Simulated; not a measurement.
Effect of the nuclear size on neutral roentgenium, [Rn] 5f14 6d10 7s1. Calculated with a radial shooting solver on a logarithmic mesh with Libxc functionals: Dirac Kohn-Sham, BLYP, spin-unpolarised, spherical densities, finite nucleus; Fermi nuclear charge, rms radius 6.05 fm. The rms radius is varied about that value; shifts are against it.

| rms radius (fm) | total energy shift (eV) | density at nucleus (e/bohr^3) | 1s1/2 shift (meV) | 2s1/2 shift (meV) | 6s1/2 shift (meV) | 6p1/2 shift (meV) | 7s1/2 shift (meV) | 6d5/2 shift (meV) | 7p1/2 (empty) shift (meV) |
|---|---|---|---|---|---|---|---|---|---|
| 5.0475 | -760 | 3.772e+07 | -272000 | -57300 | -284 | -40.7 | -29.6 | 5.26 | -1.21 |
| 5.6043 | -341 | 3.43e+07 | -122000 | -25700 | -127 | -18.3 | -13.3 | 2.36 | -0.543 |
| 6.0522 | 0 | 3.199e+07 | 0.000 | 0.000 | 0.000 | 0.000 | 0.000 | 0.000 | 0.000 |
| 6.5485 | 380 | 2.979e+07 | 136000 | 28600 | 142 | 20.5 | 14.8 | -2.63 | 0.611 |
| 7.1053 | 810 | 2.765e+07 | 290000 | 60900 | 302 | 43.8 | 31.4 | -5.61 | 1.31 |

Slopes of the eigenvalues against <r^2> in GHz/fm^2, as finite differences over the two radii next to the reference (eigenvalue slopes, not the field-shift constants of lines): 1s1/2 5440000, 2s1/2 1140000, 6s1/2 5670, 6p1/2 817, 7s1/2 590, 6d5/2 -105, 7p1/2 (empty) 24.3.

Cost: 5 timed runs behind this needed 0.25 to 0.26 s of wall time each (median 0.25 s), on one thread (processor not recorded).
